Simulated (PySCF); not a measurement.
## A survey of $^{33}$S NMR shifts

PySCF 2.14 calculation with geometry from GFN2-xTB and shielding tensors at PBE0/pcSseg-1 (GIAO); in vacuum, rapidly exchanging positions averaged, relativity neglected, one computed conformer.

Shieldings were converted by a linear fit to measured shifts: $^{33}$S (scatter 33.3 ppm rms vs sulfate, solution or neat liquid). A few per cent of atoms miss by over 2 rms, more outside the fitted compound classes.

Question: Give the $^{33}$S shifts of `O=S(=O)(Cl)C1CCC1`, `CCCC1=CC=CS1(=O)=O`, `O=S1(=O)C=CC[C@H]1C1CC1`, `CSc1cpc(Cl)cp1`.

Answer: 
| compound | environment | δ (ppm) |
| --- | --- | --- |
| O=S(=O)(Cl)C1CCC1 | sulfonyl sulfur | 31 |
| CCCC1=CC=CS1(=O)=O | sulfone sulfur | 5 |
| O=S1(=O)C=CC[C@H]1C1CC1 | sulfone sulfur | 9 |
| CSc1cpc(Cl)cp1 | sulfide sulfur | -223 |

Question: Order these by $^{33}$S shift, lowest first.
A. CSc1ccpc(Cl)p1
B. C#C[C@@H]1CS(=O)(=O)C[C@@H]1C
C. C/C([SiH3])=P\c1ccsc1

Answer: A (-220 ppm, sulfide sulfur), C (-80 ppm, aromatic ring sulfur), B (9 ppm, sulfone sulfur).

Cost: 7 timed runs behind this (PBE0/pcSseg-1 NMR shielding; inputs of 14 to 20 atoms) needed 32 s to 1.7 min of wall time each (median 54 s), on one thread of various AMD EPYC and Arm Neoverse processors (where recorded). Some hosts were shared, so the times are rough.
